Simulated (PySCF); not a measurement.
Molecule: `C(C)(F)(F)[S@@](=O)[O-]`, [C$_{2}$H$_{3}$F$_{2}$O$_{2}$S]-.

Cartesian coordinates in Å; atom numbers follow the order of the lines, from 1:
```xyz
10

C    -0.8750   -0.6444   -0.0616
C    -0.2305    0.7097   -0.1742
F    -0.8420    1.6256    0.6605
F    -0.4211    1.2513   -1.4310
S     1.7142    0.5262    0.2462
O     1.5994   -0.0605    1.6017
O     2.0724   -0.4816   -0.7788
H    -0.3602   -1.3033   -0.7571
H    -1.9438   -0.6210   -0.2812
H    -0.7044   -0.9974    0.9530
```

Total charge -1.

Frames of a GFN2-xTB Langevin trajectory at 400 K; GIAO PBE0/pcSseg-1 shieldings in PySCF 2.14.0 with density-fitted response routines, gas phase, non-relativistic; equivalent atoms averaged within each frame.

Chemical shifts δ = σref − σ; $^{13}$C (σref 186.93), $^{1}$H (σref 31.72) vs TMS; CFCl3 for $^{19}$F (σref 170.95); CS2 for $^{33}$S (σref 503.73); $^{17}$O (σref 336.08) vs H2O, all at this level. The references are static minima.

Problem. How do the shifts (ppm) fluctuate along the trajectory?

Solution. 
```csv
time (fs),C2,C1,F4,F3,S5,O6,O7,H8/H9/H10
optimised geometry,150.8,11.6,-138.1,-138.1,487,216.0,216.0,1.40
250,154.4,18.0,-109.8,-120.4,502,244.3,200.1,2.15
425,147.8,12.5,-106.1,-142.1,495,215.0,230.2,1.05
625,137.9,8.6,-132.8,-132.7,490,228.7,195.3,1.11
800,149.6,17.4,-102.9,-96.9,548,272.2,250.4,2.07
1000,163.2,18.3,-125.4,-118.6,526,247.1,263.1,1.91
mean of frames,150.6,15.0,-115.4,-122.2,512,241.5,227.8,1.66
standard deviation,9.3,4.3,13.0,17.1,24,21.5,29.9,0.54
```

5 frames give an uncertainty of the mean of about the standard deviation over 2.2 at best, since frames this close in time may not be independent; classical motion lacks zero-point vibration, and the reference would need the same averaging.

Cost: 6 timed runs behind this (PBE0/pcSseg-1 NMR shielding; inputs of 10 atoms) took 20 to 55 s of wall time each (median 36 s), on one thread of Arm Neoverse V1 or Intel Xeon at 2.5 GHz. The hosts were shared with other jobs.
